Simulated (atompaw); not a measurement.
# Scattering properties, PAW (atompaw) potential for gallium (Ga)

```json
{
 "Element": "gallium (Ga)",
 "Generator": "atompaw 4.2.0.5",
 "Type": "PAW",
 "Functional": "PBE",
 "Relativity": "scalar-relativistic",
 "Frozen core": "[Ar]",
 "Valence charge": "13",
 "Reference configuration": "3d10 4s2 4p0 (charge +1)",
 "Partial waves": "4s (bound): rc 1.75 bohr; 4s channel at 2.75 Ry: rc 1.75 bohr; 4p (bound, empty): rc 0.80 bohr; 4p channel at 3.85 Ry: rc 0.80 bohr; 3d (bound): rc 1.55 bohr; 3d channel at 0.5 Ry: rc 1.55 bohr",
 "Local potential": "bessel scheme, radius 1.55 bohr",
 "Core correction": "smooth core density matched at 1.70 bohr",
 "Augmentation charge": "sinc compensation charge, radius 1.70 bohr; PAW radius 1.75 bohr; waves and projectors: custom polynom vanderbiltortho"
}
```

The phase is arctan(r·u′/u) with u = r·R(r), unwrapped; energies in Ry, scanned from -4 to 5 Ry. A pole is an energy at which the radial function vanishes at the test radius. The pseudo phase is shifted by a multiple of π to meet the all-electron one at the reference energy, and phase errors are pseudo minus all-electron; the curves can meet again beyond the range given. Levels narrower than the energy grid can be missing from the lists of poles.

| channel | radius (bohr) | reference energy (Ry) | poles, all-electron | poles, pseudo | unbroken range about the reference energy with phases within 0.05 rad | phase error 1 Ry above the reference energy (rad) |
| --- | --- | --- | --- | --- | --- | --- |
| s | 1.76 | -1.20 | 4.19 | 4.17 | the whole range | -0.001 |
| p | 1.76 | -0.67 | none | none | the whole range | +0.000 |
| d | 1.76 | -2.02 | -1.71 | -1.71 | below 2.6 | +0.001 |

Note: ghost state, extra bound levels that the all-electron valence spectrum of the same l lacks: p at -101.6 eV. A true bound ghost makes a file unfit for plane-wave use. The 4p radius (0.80 bohr) lies inside the outermost node of the all-electron wave (0.87 bohr), which a nodeless pseudo-wave cannot match soundly.

Phases in the d channel:

```csv
E (Ry),all-electron,pseudo
-4.00,1.250,1.252
-3.76,1.232,1.234
-3.52,1.209,1.212
-3.28,1.179,1.181
-3.04,1.135,1.137
-2.80,1.062,1.065
-2.56,0.913,0.916
-2.32,0.449,0.453
-2.08,-0.899,-0.899
-1.84,-1.462,-1.462
-1.60,-1.633,-1.633
-1.36,-1.716,-1.716
-1.12,-1.770,-1.769
-0.88,-1.810,-1.809
-0.64,-1.844,-1.843
-0.40,-1.875,-1.875
-0.16,-1.906,-1.906
0.08,-1.938,-1.938
0.32,-1.973,-1.973
0.56,-2.011,-2.011
0.80,-2.054,-2.054
1.04,-2.105,-2.104
1.28,-2.165,-2.164
1.52,-2.239,-2.236
1.76,-2.332,-2.326
2.00,-2.450,-2.438
2.24,-2.602,-2.579
2.48,-2.793,-2.756
2.72,-3.026,-2.969
2.96,-3.283,-3.206
3.20,-3.535,-3.445
3.44,-3.755,-3.662
3.68,-3.933,-3.842
3.92,-4.073,-3.987
4.16,-4.181,-4.101
4.40,-4.266,-4.192
4.64,-4.334,-4.264
4.88,-4.389,-4.323
```

Timing: the atompaw run behind this took 5.3 s of wall time on one thread (processor not recorded).
